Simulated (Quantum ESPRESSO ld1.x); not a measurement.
All-electron atom: Bk3+ in [Rn] 5f6.5 7p1.5 (fractional occupations, a model configuration).

Method: scalar-relativistic Kohn-Sham, PBE, spin-unpolarised, spherical densities, point nucleus; computed with ld1.x of Quantum ESPRESSO 7.5.

Energy parts (hartree):
total: -32074.808
kinetic: 38745.656
electron-nucleus: -81996.078
Hartree: 11694.089
exchange-correlation: -518.474

Orbitals (lengths in bohr, moments of r in powers of bohr; r(90%) holds 90 % of the orbital's charge):
orbital  occ.  eigenvalue (hartree)  r(90%)
1s          2              -4866.17  0.0234
2s          2              -930.018  0.0827
2p          6              -756.398  0.0819
3s          2              -239.950   0.200
3p          6              -192.406   0.212
3d         10              -154.789   0.200
4s          2              -64.1795   0.419
4p          6              -48.7003   0.460
4d         10              -34.3845   0.487
4f         14              -19.6364   0.495
5s          2              -15.7890   0.845
5p          6              -10.8763   0.962
5d         10              -6.04031    1.14
6s          2              -3.42572    1.82
6p          6              -2.18900    2.23
5f        6.5              -1.60344    1.71
7p        1.5              -0.74155    5.00

The highest occupied level is 7p at -20.179 eV. The density falls to 0.001 e/bohr^3 at r = 4.70 bohr. Summed over all electrons, <r^2> = 65.60 bohr^2, which gives a Langevin (diamagnetic) susceptibility term of -52 x 10^-6 cm^3/mol.

The run behind this took 0.73 s (wall time) on one thread (processor not recorded).
